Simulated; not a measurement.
Results of a calculation; reference values are marked as such.
Kinetic energies: the exact non-interacting value of the Kohn-Sham orbitals and orbital-free approximations, as 100 (|E| - |E exact|)/|E exact|, negative where the magnitude is too small. Species: Cn [Rn] 5f14 6d10 7s2; Am+ [Rn] 5f7 7s1; Tl+ [Hg]. Level of theory: non-relativistic Kohn-Sham, r2SCAN, spin-polarised, spherical densities, point nucleus; meta-GGA in the generalised Kohn-Sham scheme (a radial shooting solver on a logarithmic mesh with Libxc functionals). Every spin shell is full or empty, so the densities are truly spherical. Functionals are evaluated on that one density, not self-consistently.

functional            Cn      Am+      Tl+
exact (hartree)  40936.9  27695.4  18961.5
Thomas-Fermi       -4.13    -4.35    -4.59
von Weizsacker    -68.39   -66.58   -64.73
TF + vW           +27.48   +29.07   +30.68
TF + vW/9          -0.62    -0.63    -0.67
TF + vW/5          +2.19    +2.34    +2.46
LC94               +0.05    +0.05    +0.03
Pearson            -0.73    -0.77    -0.83
LKT               +14.04   +14.94   +15.85
PG1               +10.91   +11.63   +12.36
Ernzerhof          -0.44    -0.44    -0.46

Time and hardware: 3 timed runs behind this needed 0.43 to 0.54 s of wall time each, on one thread of Arm Neoverse N1. The hosts were shared, so the times are rough.
